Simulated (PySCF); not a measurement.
PySCF input file for CuCl, SMILES [Cl][Cu], multiplicity 1, PBE/def2-TZVPD. Geometry optimised at PBE0-D3(BJ)/def2-TZVPD. The spin state was assumed, not searched.

```python
import numpy as np
from pyscf import gto, scf, dft, lo
from pyscf.data import radii
from pyscf.prop.polarizability import rks as pol

mol = gto.M(
    atom='''
    Cu    0.00000000    0.00000000   -0.76748339
    Cl    0.00000000    0.00000000    1.30923636
    ''',
    basis='def2-TZVPD',
    charge=0,
    spin=0,
    symmetry=True,
    symmetry_subgroup='C2v',
    max_memory=1600,
    verbose=4,
)
mf = dft.RKS(mol, xc='pbe').density_fit(auxbasis='def2-universal-jkfit')
mf.grids.level = 3
mf.conv_tol = 1e-10
mf.max_cycle = 100
mf.kernel()
mf.analyze()

# [left out here: the lines that compute and print the populations, bond orders and multipoles]
```

It prints:

```
PySCF version 2.14.0

[INPUT] verbose = 4
[INPUT] num. atoms = 2
[INPUT] num. electrons = 46
[INPUT] charge = 0
[INPUT] spin (= nelec alpha-beta = 2S) = 0
[INPUT] symmetry True subgroup C2v
[INPUT] Mole.unit = angstrom
[INPUT] Symbol           X                Y                Z      unit          X                Y                Z       unit  Magmom
[INPUT]  1 Cu     0.000000000000   0.000000000000  -0.767483390000 AA    0.000000000000   0.000000000000  -1.450333412253 Bohr   0.0
[INPUT]  2 Cl     0.000000000000   0.000000000000   1.309236360000 AA    0.000000000000   0.000000000000   2.474098152722 Bohr   0.0

nuclear repulsion = 125.623288834981
point group symmetry = Coov, use subgroup C2v
symmetry origin: [ 0.00000000e+00  0.00000000e+00 -7.80539042e-09]
symmetry axis x: [1. 0. 0.]
symmetry axis y: [0. 1. 0.]
symmetry axis z: [0. 0. 1.]
num. orbitals of irrep A1 = 41
num. orbitals of irrep A2 = 9
num. orbitals of irrep B1 = 22
num. orbitals of irrep B2 = 22
number of shells = 32
number of NR pGTOs = 167
number of NR cGTOs = 94
basis = def2-TZVPD
ecp = {}


[settings echo left out]
init E= -2099.97713438331
HOMO (B1) = -0.0113975517304665  LUMO (B2) = -0.0113975517304675  gap/eV = -0.00000

WARN: B1 HOMO -0.0113975517304665 > system LUMO -0.0113975517304675


WARN: B2 LUMO -0.0113975517304675 < system HOMO -0.0113975517304665

cycle= 1 E= -2086.05423738604  delta_E= 13.9  |g|= 9.93  |ddm|= 3.84
HOMO (A1) = -1.7456024004046  LUMO (A1) = -1.13937266434828  gap/eV = 16.49635
cycle= 2 E= -2057.89168248956  delta_E= 28.2  |g|= 15.1  |ddm|= 14.9
HOMO (B1) = -0.981085062135383  LUMO (A1) = -0.504478931185691  gap/eV = 12.96911
cycle= 3 E= -2098.0163722601  delta_E= -40.1  |g|= 4.76  |ddm|= 14.1
HOMO (B1) = -0.231946664876441  LUMO (A1) = -0.120253176589681  gap/eV = 3.03933
cycle= 4 E= -2091.24692312485  delta_E= 6.77  |g|= 4.61  |ddm|= 5.98
HOMO (A1) = -0.457621086230749  LUMO (A1) = -0.175137806927349  gap/eV = 7.68676
cycle= 5 E= -2099.81504329709  delta_E= -8.57  |g|= 1.99  |ddm|= 5.74
HOMO (B1) = -0.198682988208775  LUMO (A1) = -0.15290859580535  gap/eV = 1.24558
cycle= 6 E= -2100.05156848071  delta_E= -0.237  |g|= 0.91  |ddm|= 2.16
HOMO (B1) = -0.219329236279712  LUMO (A1) = -0.148129943531465  gap/eV = 1.93743
cycle= 7 E= -2100.3386093842  delta_E= -0.287  |g|= 0.142  |ddm|= 1.24
HOMO (B2) = -0.223868919905394  LUMO (A1) = -0.145267795356084  gap/eV = 2.13885
cycle= 8 E= -2100.3412018464  delta_E= -0.00259  |g|= 0.0367  |ddm|= 0.0948
HOMO (B2) = -0.222835471193248  LUMO (A1) = -0.146170583240213  gap/eV = 2.08616
cycle= 9 E= -2100.3414321456  delta_E= -0.00023  |g|= 0.0108  |ddm|= 0.0305
HOMO (B1) = -0.224241582716793  LUMO (A1) = -0.147663688929665  gap/eV = 2.08379
cycle= 10 E= -2100.34145495228  delta_E= -2.28e-05  |g|= 0.00778  |ddm|= 0.014
HOMO (B1) = -0.223622675216435  LUMO (A1) = -0.14729116137817  gap/eV = 2.07709
cycle= 11 E= -2100.34146237527  delta_E= -7.42e-06  |g|= 0.00102  |ddm|= 0.00456
HOMO (B1) = -0.223684205219774  LUMO (A1) = -0.147295048768918  gap/eV = 2.07865
cycle= 12 E= -2100.34146250023  delta_E= -1.25e-07  |g|= 0.000106  |ddm|= 0.000838
HOMO (B1) = -0.223692155554522  LUMO (A1) = -0.147300933115559  gap/eV = 2.07871
cycle= 13 E= -2100.34146250305  delta_E= -2.82e-09  |g|= 4.31e-06  |ddm|= 0.000123
HOMO (B2) = -0.2236924963057  LUMO (A1) = -0.147301338992513  gap/eV = 2.07871
cycle= 14 E= -2100.34146250305  delta_E= -3.64e-12  |g|= 4.46e-07  |ddm|= 4.43e-06
HOMO (B1) = -0.223692420433396  LUMO (A1) = -0.147301338842823  gap/eV = 2.07871
Extra cycle  E= -2100.34146250305  delta_E= -2.27e-12  |g|= 8.69e-07  |ddm|= 1.55e-06
converged SCF energy = -2100.34146250305
**** SCF Summaries ****
Total Energy =                       -2100.341462503054572
Nuclear Repulsion Energy =             125.623288834981253
One-electron Energy =                -3172.888724863025800
Two-electron Energy =                  946.923973524990060
Two-electron Coulomb Energy =         1041.924956280963215
DFT Exchange-Correlation Energy =      -95.000982755973212
HOMO-LUMO gap [eV] =                     2.078707209646411
Wave-function symmetry = A1
occupancy for each irrep:     A1   A2   B1   B2
                              12    1    5    5
**** MO energy ****
MO #1 (A1 #1), energy= -321.535913061428 occ= 2
MO #2 (A1 #2), energy= -100.622954954594 occ= 2
MO #3 (A1 #3), energy= -38.305951098427 occ= 2
MO #4 (A1 #4), energy= -33.5979312814791 occ= 2
MO #5 (B2 #1), energy= -33.5964293545454 occ= 2
MO #6 (B1 #1), energy= -33.5964293543099 occ= 2
MO #7 (A1 #5), energy= -9.13583889536072 occ= 2
MO #8 (A1 #6), energy= -6.95655260786442 occ= 2
MO #9 (B1 #2), energy= -6.95045246929918 occ= 2
MO #10 (B2 #2), energy= -6.9504524694909 occ= 2
MO #11 (A1 #7), energy= -4.13824657932098 occ= 2
MO #12 (A1 #8), energy= -2.6787402320362 occ= 2
MO #13 (B1 #3), energy= -2.67089168366028 occ= 2
MO #14 (B2 #3), energy= -2.67089168387577 occ= 2
MO #15 (A1 #9), energy= -0.698271275532452 occ= 2
MO #16 (A1 #10), energy= -0.327900985537749 occ= 2
MO #17 (B1 #4), energy= -0.280585175185351 occ= 2
MO #18 (B2 #4), energy= -0.280585175404731 occ= 2
MO #19 (A2 #1), energy= -0.242760028495781 occ= 2
MO #20 (A1 #11), energy= -0.242759537472074 occ= 2
MO #21 (A1 #12), energy= -0.231816305861529 occ= 2
MO #22 (B2 #5), energy= -0.223692420651219 occ= 2
MO #23 (B1 #5), energy= -0.223692420433396 occ= 2
MO #24 (A1 #13), energy= -0.147301338842823 occ= 0
MO #25 (B1 #6), energy= -0.0253909930534206 occ= 0
MO #26 (B2 #6), energy= -0.0253909931294718 occ= 0
MO #27 (A1 #14), energy= 0.0148295090817534 occ= 0
MO #28 (A1 #15), energy= 0.0568837524561439 occ= 0
MO #29 (B1 #7), energy= 0.0712712274791336 occ= 0
MO #30 (B2 #7), energy= 0.0712712274057559 occ= 0
MO #31 (A1 #16), energy= 0.0769152212701948 occ= 0
MO #32 (B1 #8), energy= 0.126982524969444 occ= 0
MO #33 (B2 #8), energy= 0.126982524889575 occ= 0
MO #34 (A2 #2), energy= 0.13930735416644 occ= 0
MO #35 (A1 #17), energy= 0.139307411735817 occ= 0
MO #36 (A1 #18), energy= 0.145982736953043 occ= 0
MO #37 (A1 #19), energy= 0.192454630419213 occ= 0
MO #38 (B1 #9), energy= 0.195370681486576 occ= 0
MO #39 (B2 #9), energy= 0.1953706813943 occ= 0
MO #40 (A1 #20), energy= 0.226637327364479 occ= 0
MO #41 (A2 #3), energy= 0.226637338339777 occ= 0
MO #42 (A1 #21), energy= 0.277682948602067 occ= 0
MO #43 (B1 #10), energy= 0.322748362950101 occ= 0
MO #44 (B2 #10), energy= 0.322748362849035 occ= 0
MO #45 (A1 #22), energy= 0.366169279573278 occ= 0
MO #46 (B1 #11), energy= 0.519170627731281 occ= 0
MO #47 (B2 #11), energy= 0.519170627546167 occ= 0
MO #48 (A1 #23), energy= 0.556531767581695 occ= 0
MO #49 (B1 #12), energy= 0.557651766723707 occ= 0
MO #50 (B2 #12), energy= 0.557651766549215 occ= 0
MO #51 (A2 #4), energy= 0.576077225106618 occ= 0
MO #52 (A1 #24), energy= 0.57607724994728 occ= 0
MO #53 (A1 #25), energy= 0.702155436643313 occ= 0
MO #54 (A1 #26), energy= 0.8235893702462 occ= 0
MO #55 (A2 #5), energy= 0.823589761073305 occ= 0
MO #56 (B1 #13), energy= 0.898755342772112 occ= 0
MO #57 (B2 #13), energy= 0.898755342685593 occ= 0
MO #58 (A1 #27), energy= 0.953093394290015 occ= 0
MO #59 (A1 #28), energy= 1.22014220702142 occ= 0
MO #60 (A1 #29), energy= 1.86015991716273 occ= 0
MO #61 (A2 #6), energy= 1.86016497131861 occ= 0
MO #62 (B2 #14), energy= 1.87309544545934 occ= 0
MO #63 (B1 #14), energy= 1.87309544567487 occ= 0
MO #64 (A1 #30), energy= 1.93776197658967 occ= 0
MO #65 (A1 #31), energy= 1.9682636060124 occ= 0
MO #66 (A1 #32), energy= 2.03410039848906 occ= 0
MO #67 (A2 #7), energy= 2.03410046859593 occ= 0
MO #68 (B1 #15), energy= 2.0389237324848 occ= 0
MO #69 (B2 #15), energy= 2.03892373248481 occ= 0
MO #70 (B1 #16), energy= 2.09117428732311 occ= 0
MO #71 (B2 #16), energy= 2.09117428723887 occ= 0
MO #72 (B1 #17), energy= 2.13491844918321 occ= 0
MO #73 (B2 #17), energy= 2.13491844894318 occ= 0
MO #74 (B1 #18), energy= 2.28311145908562 occ= 0
MO #75 (B2 #18), energy= 2.28311145880377 occ= 0
MO #76 (A1 #33), energy= 2.30019382224803 occ= 0
MO #77 (A1 #34), energy= 2.57132986502138 occ= 0
MO #78 (A1 #35), energy= 2.98349108830564 occ= 0
MO #79 (A1 #36), energy= 3.51184031885911 occ= 0
MO #80 (A2 #8), energy= 3.51184108067794 occ= 0
MO #81 (B1 #19), energy= 3.55526354645907 occ= 0
MO #82 (B2 #19), energy= 3.55526354639349 occ= 0
MO #83 (A1 #37), energy= 3.71905384439275 occ= 0
MO #84 (A2 #9), energy= 5.60954142296326 occ= 0
MO #85 (A1 #38), energy= 5.60954250730092 occ= 0
MO #86 (B1 #20), energy= 5.61463878157598 occ= 0
MO #87 (B2 #20), energy= 5.614638781576 occ= 0
MO #88 (B1 #21), energy= 5.6183172589229 occ= 0
MO #89 (B2 #21), energy= 5.61831725887691 occ= 0
MO #90 (A1 #39), energy= 5.71091792841062 occ= 0
MO #91 (B2 #22), energy= 10.6110831542772 occ= 0
MO #92 (B1 #22), energy= 10.611083154582 occ= 0
MO #93 (A1 #40), energy= 10.7266196300724 occ= 0
MO #94 (A1 #41), energy= 24.8572991580928 occ= 0
 ** Mulliken pop on meta-lowdin orthogonal AOs  **
 ** Mulliken pop  **
pop of  0 Cu 1s           1.99999
pop of  0 Cu 2s           1.99973
pop of  0 Cu 3s           1.99925
pop of  0 Cu 4s           0.52067
pop of  0 Cu 5s           0.01174
pop of  0 Cu 6s           0.00090
pop of  0 Cu 2px          1.99996
pop of  0 Cu 2py          1.99996
pop of  0 Cu 2pz          1.99996
pop of  0 Cu 3px          1.99989
pop of  0 Cu 3py          1.99989
pop of  0 Cu 3pz          1.99980
pop of  0 Cu 4px          0.01662
pop of  0 Cu 4py          0.01662
pop of  0 Cu 4pz          0.00338
pop of  0 Cu 5px          0.00022
pop of  0 Cu 5py          0.00022
pop of  0 Cu 5pz          0.00068
pop of  0 Cu 6px          0.00020
pop of  0 Cu 6py          0.00020
pop of  0 Cu 6pz          0.00008
pop of  0 Cu 3dxy         1.99636
pop of  0 Cu 3dyz         1.98999
pop of  0 Cu 3dz^2        1.88085
pop of  0 Cu 3dxz         1.98999
pop of  0 Cu 3dx2-y2      1.99636
pop of  0 Cu 4dxy         0.00155
pop of  0 Cu 4dyz         0.00232
pop of  0 Cu 4dz^2        0.00172
pop of  0 Cu 4dxz         0.00232
pop of  0 Cu 4dx2-y2      0.00155
pop of  0 Cu 5dxy         0.00168
pop of  0 Cu 5dyz         0.00173
pop of  0 Cu 5dz^2        0.00137
pop of  0 Cu 5dxz         0.00173
pop of  0 Cu 5dx2-y2      0.00168
pop of  0 Cu 6dxy         0.00001
pop of  0 Cu 6dyz         0.00019
pop of  0 Cu 6dz^2        0.00011
pop of  0 Cu 6dxz         0.00019
pop of  0 Cu 6dx2-y2      0.00001
pop of  0 Cu 4f-3         0.00000
pop of  0 Cu 4f-2         0.00001
pop of  0 Cu 4f-1         0.00002
pop of  0 Cu 4f+0         0.00002
pop of  0 Cu 4f+1         0.00002
pop of  0 Cu 4f+2         0.00001
pop of  0 Cu 4f+3         0.00000
pop of  1 Cl 1s           1.99999
pop of  1 Cl 2s           1.99963
pop of  1 Cl 3s           1.93905
pop of  1 Cl 4s           0.00076
pop of  1 Cl 5s           0.00072
pop of  1 Cl 6s           0.00035
pop of  1 Cl 2px          1.99990
pop of  1 Cl 2py          1.99990
pop of  1 Cl 2pz          1.99987
pop of  1 Cl 3px          1.97754
pop of  1 Cl 3py          1.97754
pop of  1 Cl 3pz          1.62468
pop of  1 Cl 4px          0.00446
pop of  1 Cl 4py          0.00446
pop of  1 Cl 4pz          0.00139
pop of  1 Cl 5px          0.00046
pop of  1 Cl 5py          0.00046
pop of  1 Cl 5pz          0.00060
pop of  1 Cl 6px          0.00003
pop of  1 Cl 6py          0.00003
pop of  1 Cl 6pz          0.00079
pop of  1 Cl 7px          0.00004
pop of  1 Cl 7py          0.00004
pop of  1 Cl 7pz          0.00023
pop of  1 Cl 3dxy         0.00026
pop of  1 Cl 3dyz         0.00427
pop of  1 Cl 3dz^2        0.00966
pop of  1 Cl 3dxz         0.00427
pop of  1 Cl 3dx2-y2      0.00026
pop of  1 Cl 4dxy         0.00006
pop of  1 Cl 4dyz         0.00121
pop of  1 Cl 4dz^2        0.00124
pop of  1 Cl 4dxz         0.00121
pop of  1 Cl 4dx2-y2      0.00006
pop of  1 Cl 5dxy         0.00004
pop of  1 Cl 5dyz         0.00070
pop of  1 Cl 5dz^2        0.00008
pop of  1 Cl 5dxz         0.00070
pop of  1 Cl 5dx2-y2      0.00004
pop of  1 Cl 4f-3         0.00000
pop of  1 Cl 4f-2         0.00002
pop of  1 Cl 4f-1         0.00026
pop of  1 Cl 4f+0         0.00070
pop of  1 Cl 4f+1         0.00026
pop of  1 Cl 4f+2         0.00002
pop of  1 Cl 4f+3         0.00000
 [note: PySCF takes these on meta-Lowdin orbitals]
 ** Mulliken atomic charges  **
charge of    0Cu =      0.55824
charge of    1Cl =     -0.55824
Dipole moment(X, Y, Z, Debye):  0.00000,  0.00000, -4.53282
Mulliken charges [ 0.2306 -0.2306] spin [0. 0.]
lowdin charges [ 0.1596 -0.1596] spin [0. 0.]
meta_lowdin charges [ 0.5582 -0.5582] spin [0. 0.]
IAO charges [ 0.5723 -0.5723] spin [0. 0.]
bond order Cu1-Cl2: Mayer 1.237, Wiberg (Lowdin) 1.872
dipole / D [ 0.      0.     -4.5328] traceless quadrupole (Buckingham) / D A [[-1.4605  0.      0.    ]
 [ 0.     -1.4605  0.    ]
 [ 0.      0.      2.921 ]]
ESP charges [ 0.4881 -0.4881]
Isotropic polarizability 41.6890564344
Polarizability anisotropy 18.1551189754
```

The calculation finished and met its thresholds.
